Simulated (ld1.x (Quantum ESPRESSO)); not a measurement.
# zinc: RRKJ pseudisation with PW91, scalar-relativistic reference atom.

ld1.x (Quantum ESPRESSO) 7.5 was run on this input:

```
&input
   title='Zn', zed=30., rel=1, dft='PW91', iswitch=3,
   config='[Ar] 3d10 4s2 4p0',
   nld=3, rlderiv=3.65, eminld=-3.0, emaxld=5.0, deld=0.02
 /
 &inputp
   pseudotype=2, tm=.false., rho0=0.02, lloc=-2, rcloc=0.90,
   nlcc=.false.,
   file_pseudopw='Zn.UPF', file_wfcaegen='ae.wfc', file_wfcncgen='nc.wfc', file_beta='beta', file_chi='chi'
 /
3
4S  1  0   2.00   0.00  1.60  1.60  0.0
4P  2  1   0.00   0.00  3.35  3.35  0.0
3D  3  2  10.00   0.00  0.75  0.75  0.0
 &test
   configts(1)='3d10 4s2 4p0'
 /
```

Command:

```bash
ld1.x < Zn.in > Zn.out
```

Output (shortened: banner, matrices, multipoles, cross overlaps and the repeated all-electron block are left out):

```
[... start of the log left out ...]
     Encl =   -8656.935702 Ry,   -4328.467851 Ha, -117783.610544 eV
     Eh   =    1557.904420 Ry,     778.952210 Ha,   21196.369457 eV
     Exc  =    -143.906076 Ry,     -71.953038 Ha,   -1957.941906 eV

     normalization and overlap integrals

     s(1S/1S) =  1.000000  <r> =   0.0503  <r2> =    0.0034  r(max) =   0.0329
     s(2S/2S) =  1.000000  <r> =   0.2262  <r2> =    0.0604  r(max) =   0.1894
     s(2P/2P) =  1.000000  <r> =   0.1982  <r2> =    0.0482  r(max) =   0.1513
     s(3S/3S) =  1.000000  <r> =   0.6810  <r2> =    0.5361  r(max) =   0.5908
     s(3P/3P) =  1.000000  <r> =   0.7132  <r2> =    0.6014  r(max) =   0.5908
     s(3D/3D) =  1.000000  <r> =   0.9113  <r2> =    1.1316  r(max) =   0.5691
     s(4S/4S) =  1.000000  <r> =   2.6483  <r2> =    8.2607  r(max) =   2.0882
     s(4P/4P) =  1.000000  <r> =   4.3326  <r2> =   23.0010  r(max) =   3.0765

     ------------------------ End of All-electron run ------------------------

     --------------------- Generating NC pseudopotential ---------------------

      Generating local potential from pseudized AE potential:
      Matching radius rcloc =   0.9000
      Enforcing V''(0)=0 (lloc=-2)

      Local pseudo, rcloc= 0.904 Estimated cut-off energy=    38.84 Ry
     Message from routine compute phi:
     negative determinant

      ld=   0.563290 f2ae  0.957810 faenor  0.143125
           0        1202        1201   99.365266234724274

 %%%%%%%%%%%%%%%%%%%%%%%%%%%%%%%%%%%%%%%%%%%%%%%%%%%%%%%%%%%%%%%%%%%%%%%%%%%%%%
     Error in routine compute_chi (1):
     n is too large
 %%%%%%%%%%%%%%%%%%%%%%%%%%%%%%%%%%%%%%%%%%%%%%%%%%%%%%%%%%%%%%%%%%%%%%%%%%%%%%

     stopping ...
```

The run stopped because the Bessel-function wave could not be built (negative determinant in compute_phi), and the routine for χ then failed on it.

The run took about 0.12 s on one core of a shared server CPU.
